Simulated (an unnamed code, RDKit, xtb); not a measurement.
System: C₄H₁₀F₂Ge, net charge 0, singlet state. SMILES: [F][Ge]([CH2]C)([F])[CH2]C

Atoms: C1, C2, Ge3, F4, F5, C6, C7, H8, H9, H10, H11, H12, H13, H14, H15, H16, H17. Bonds: C1-C2, C1-H8, C1-H9, C1-H10, C2-Ge3, C2-H11, C2-H12, Ge3-F4, Ge3-F5, Ge3-C6, C6-C7, C6-H13, C6-H14, C7-H15, C7-H16, C7-H17.

Optimised bond lengths (Å) and angles (degrees) at several levels: UFF with RDKit; GFN1-xTB with xtb; B3LYP-D3(BJ)/def2-TZVP with the unnamed code.

```csv
coordinate,UFF,GFN1-xTB,B3LYP-D3(BJ)/def2-TZVP
C1-C2,1.522,1.527,1.531
C1-H8,1.110,1.091,1.091
C1-H9,1.110,1.092,1.092
C2-Ge3,1.951,1.959,1.949
Ge3-F4,1.756,1.745,1.752
Ge3-C6,1.951,1.959,1.949
C2-C1-H8,109.5,110.0,110.9
C2-C1-H9,110.3,111.2,111.7
```
